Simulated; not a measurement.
All-electron atom: the berkelium ion Bk60+ in [Kr] 5s1 (not the ground configuration). Method: scalar-relativistic Kohn-Sham, LDA (Slater exchange, Perdew-Wang correlation), spin-polarised, spherical densities, point nucleus; open shells are filled with parallel spins first (spin-orbit coupling, left out, can overturn this in heavy ions); computed with a radial shooting solver on a logarithmic mesh with Libxc functionals.

Radial electron density D(r) = 4 pi r^2 rho(r):

```
   r/bohr * D(r) (the largest magnitude, 191, reaches the edge; | marks zero)
0.0009653 |       *
 0.001097 |         *
 0.001247 |          *
 0.001406 |            *
 0.001598 |              *
 0.001816 |                *
 0.002048 |                  *
 0.002327 |                     *
 0.002645 |                       *
 0.002982 |                          *
 0.003389 |                             *
 0.003852 |                                *
 0.004343 |                                  *
 0.004936 |                                    *
  0.00561 |                                      *
 0.006326 |                                       *
  0.00719 |                                        *
 0.008171 |                                        *
 0.009213 |                                       *
  0.01047 |                                      *
   0.0119 |                                     *
  0.01342 |                                    *
  0.01525 |                                   *
  0.01733 |                                   *
  0.01954 |                                     *
  0.02221 |                                        *
  0.02525 |                                            *
  0.02846 |                                                *
  0.03235 |                                                    *
  0.03677 |                                                      *
  0.04146 |                                                      *
  0.04712 |                                                   *
  0.05355 |                                              *
  0.06038 |                                          *
  0.06862 |                                       *
  0.07799 |                                        *
  0.08794 |                                            *
  0.09995 |                                                *
   0.1136 |                                                 *
   0.1281 |                                             *
   0.1456 |                                     *
   0.1654 |                           *
   0.1865 |                    *
    0.212 |                *
    0.241 |              *
   0.2717 |             *
   0.3088 |          *
   0.3509 |       *
   0.3957 |    *
   0.4497 |  *
   0.5111 |*
   0.5763 |*
    0.655 *
   0.7444 *
   0.8394 *
    0.954 *
    1.084 *
```

D(r) has 3 maxima, at r = 0.00766, 0.0383, 0.110 bohr, and minima at 0.0157, 0.0703 bohr, inside which lie 1.82, 10.68 electrons.

Timing: the run behind this took 0.22 s of wall time on one thread of AMD EPYC 7R43. The host was shared with other jobs, which can slow a run.
